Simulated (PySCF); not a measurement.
**Ga(CNMe)Et3: computed shieldings and shifts**

Ga(CNMe)Et3, C8H18GaN, point group C1.

Cartesian coordinates in Å; atom numbers follow the order of the lines, from 1:
```xyz
28

Ga    0.006    0.025   -0.876
C    -0.004   -0.051    1.298
N    -0.023   -0.079    2.460
C    -0.045   -0.115    3.867
H     0.671    0.616    4.268
H     0.230   -1.120    4.217
H    -1.053    0.131    4.229
C     1.975    0.247   -1.173
C     2.827   -0.933   -0.716
H     2.316    1.179   -0.688
H     2.119    0.417   -2.256
H     3.905   -0.792   -0.913
H     2.725   -1.116    0.368
H     2.529   -1.869   -1.216
C    -1.163    1.636   -1.122
C    -0.588    2.937   -0.573
H    -2.153    1.434   -0.677
H    -1.348    1.733   -2.207
H    -1.244    3.808   -0.745
H    -0.415    2.881    0.516
H     0.387    3.175   -1.029
C    -0.800   -1.772   -1.251
C    -2.226   -1.950   -0.742
H    -0.143   -2.559   -0.841
H    -0.771   -1.914   -2.346
H    -2.652   -2.941   -0.981
H    -2.287   -1.836    0.355
H    -2.908   -1.196   -1.170
```

GIAO calculations in PySCF 2.14.0 with density-fitted response routines on the PBE0-D3(BJ)/def2-SVP structure: isolated species, non-relativistic, equivalent atoms averaged; basis pcSseg-1 (pcSseg-2 on Ga).

(1) Give the isotropic shieldings (ppm) with B3LYP, PBE, PBE0.

(2) And the chemical shifts, against references computed in the same way?

(3) Which part of the shielding of Ga1 depends on the functional?

## Answers

(1) 
```
                              atoms                           environment  B3LYP    PBE   PBE0
                                Ga1                      Ga bonded to 4 C   1360   1329   1390
                                 N3                nitrogen bonded to 2 C   77.4   78.8   81.5
                                 C2                carbon bonded to Ga, N   16.2   19.5   20.8
                                 C4               carbon bonded to N, 3 H  153.3  154.3  158.3
                         C9/C16/C23               carbon bonded to C, 3 H  163.8  164.4  169.8
                         C8/C15/C22           carbon bonded to C, Ga, 2 H  176.6  176.0  183.5
                           H5/H6/H7      hydrogen on a carbon bonded to N  28.03  27.82  27.92
H12/H13/H14/H19/H20/H21/H26/H27/H28      hydrogen on a carbon bonded to C  30.27  30.05  30.19
            H10/H11/H17/H18/H24/H25  hydrogen on a carbon bonded to C, Ga  31.21  30.86  31.14
                 HOMO–LUMO gap (eV)                                     –   5.07   3.36   5.52
```

(2) 
```tsv
atoms	nucleus, reference	B3LYP	PBE	PBE0
Ga1	⁷¹Ga, [Ga(H2O)6]3+	439	418	427
N3	¹⁵N, NH3	186.2	186.3	184.2
C2	¹³C, TMS	163.0	160.5	163.6
C4	¹³C, TMS	25.9	25.7	26.1
C9/C16/C23	¹³C, TMS	15.4	15.7	14.6
C8/C15/C22	¹³C, TMS	2.7	4.0	0.9
H5/H6/H7	¹H, TMS	3.36	3.38	3.34
H12/H13/H14/H19/H20/H21/H26/H27/H28	¹H, TMS	1.11	1.14	1.07
H10/H11/H17/H18/H24/H25	¹H, TMS	0.18	0.34	0.13
```

(3) Diamagnetic: B3LYP 2646, PBE 2646, PBE0 2646 ppm; paramagnetic: B3LYP -1286, PBE -1317, PBE0 -1256 ppm. The diamagnetic part, set mainly by inner electrons, hardly moves; the paramagnetic part goes with low-lying magnetically allowed excitations and carries the spread.

Relativistic effects, spin–orbit coupling among them, are left out; they matter for Ga and for the light atoms bonded to it. Experimental scales use liquid or dissolved standards, which lie at an offset from isolated NH3 (liquid NH3: subtract about 20 ppm). Unscaled 15N shifts of sp2 nitrogen often come out too high even then, by a few to some tens of ppm.

Wall time of the runs with 28 atoms in the input: B3LYP/pcSseg-1 Ga:pcSseg-2 NMR shielding, 33 s; PBE0/pcSseg-1 Ga:pcSseg-2 NMR shielding, 41 s; PBE/pcSseg-1 Ga:pcSseg-2 NMR shielding, 43 s. They ran on 2 threads of AMD EPYC 9R45. The times give a sense of scale, and aren't a controlled comparison. The hosts were shared with other jobs.
